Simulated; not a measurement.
The numbers below are computed, except where a source is named.
Species: Cm+. Configuration: [Rn] 5f7 7s2. Code: a radial shooting solver on a logarithmic mesh with Libxc functionals. Model: scalar-relativistic Kohn-Sham, SOGGA, spin-unpolarised, spherical densities, finite nucleus; Fermi nuclear charge, rms radius 5.8153 fm.

Local quantities along the radius. ELF = 1/(1 + alpha^2) is the electron localisation function; alpha = (tau - tau_W)/tau_unif compares the Pauli kinetic energy density with that of the uniform gas. tau is taken from the large components.

```
   r/bohr * ELF (the largest magnitude, 1, reaches the edge; | marks zero)
0.0008551 |                                                      *
 0.001003 |                                                      *
 0.001187 |                                                      *
 0.001393 |                                                      *
 0.001635 |                                                      *
 0.001934 |                                                      *
 0.002269 |                                                      *
 0.002663 |                                                      *
  0.00315 |                                                      *
 0.003697 |                                                      *
 0.004373 |                                                      *
 0.005132 |                                                     *
 0.006022 |                                                     *
 0.007124 |                                                    *
  0.00836 |                                                 *
 0.009811 |                                            *
  0.01161 |                                   *
  0.01362 |                          *
  0.01598 |                   *
  0.01891 |                  *
  0.02219 |                     *
  0.02604 |                             *
   0.0308 |                                    *
  0.03614 |                                        *
  0.04241 |                                       *
  0.05017 |                                 *
  0.05888 |                        *
   0.0691 |                  *
  0.08174 |                      *
  0.09592 |                               *
   0.1135 |                                     *
   0.1332 |                                    *
   0.1563 |                         *
   0.1848 |                *
   0.2169 |                     *
   0.2545 |                                 *
   0.3011 |                                      *
   0.3534 |                                  *
   0.4147 |                      *
   0.4905 |                *
   0.5756 |                         *
   0.6755 |                                 *
   0.7991 |                                *
   0.9377 |                         *
      1.1 |                      *
    1.302 |                        *
    1.528 |                            *
    1.793 |                          *
    2.121 |                  *
    2.489 |          *
    2.944 |          *
    3.455 |                  *
    4.054 |                                   *
    4.796 |                                              *
    5.628 |                                                  *
    6.604 |                                                   *
    7.813 |                                                   *
    9.168 |                                              *
```

On this mesh the ELF has minima near r = 0.019, 0.069, 0.18, 0.49, 1.1, 2.9 bohr, which separate the shells, and maxima near 0.036 (0.74), 0.11 (0.70), 0.30 (0.72), 0.68 (0.63), 1.5 (0.52), 6.6 (0.95).

The calculation behind this took 0.27 s on one thread (processor not recorded).
